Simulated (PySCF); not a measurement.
C$_{4}$H$_{6}$BrGa (SMILES C=[CH][Ga]([Br])[CH]=C), singlet, geometry from GFN2-xTB (such geometries of metal compounds can be far from the true shape).

PySCF was given this input:
```python
from pyscf import gto, scf, dft

mol = gto.M(
    atom='''
Ga   -0.199127   -0.229419   -0.199837
Br    1.063122    1.224851    1.066914
C    -1.730519    0.667651   -1.184304
C    -2.433938    0.088363   -2.148130
H    -1.951804    1.702087   -0.911126
H    -3.230610    0.601049   -2.672831
H    -2.250340   -0.930009   -2.463228
C     0.441090   -2.153237   -0.109725
C    -0.257839   -3.189633   -0.553250
H     1.408906   -2.327575    0.366291
H     0.099453   -4.208540   -0.469496
H    -1.224703   -3.073683   -1.024213
''',
    basis='pcseg-0',
    charge=0,
    spin=0,
    verbose=4,
    max_memory=1800,
)

mf = dft.RKS(mol)
mf.xc = 'pbe'
mf = mf.density_fit(auxbasis='def2-universal-jkfit')
mf.kernel()
```

Q: Estimate the Mulliken (on the basis functions themselves) charges in atom order that DF-PBE/pcseg-0 (PySCF) returns for this input.

A: Ga1 0.99, Br2 -0.32, C3 -0.63, C4 -0.35, H5 0.23, H6 0.21, H7 0.20, C8 -0.63, C9 -0.35, H10 0.23, H11 0.21, H12 0.20

Q: What is the computed HOMO energy (DF-PBE/pcseg-0)?

A: -6.43 eV

Q: What is the computed HOMO-LUMO gap (DF-PBE/pcseg-0)?

A: 3.85 eV

Q: What dipole moment does DF-PBE/pcseg-0 give?

A: 3.20 D

Q: Estimate the nuclear repulsion energy that DF-PBE/pcseg-0 returns for this input.

A: 658.1570 Eh

Q: Roughly what does it cost on one core?

A: about 28 core-seconds (a rough figure).
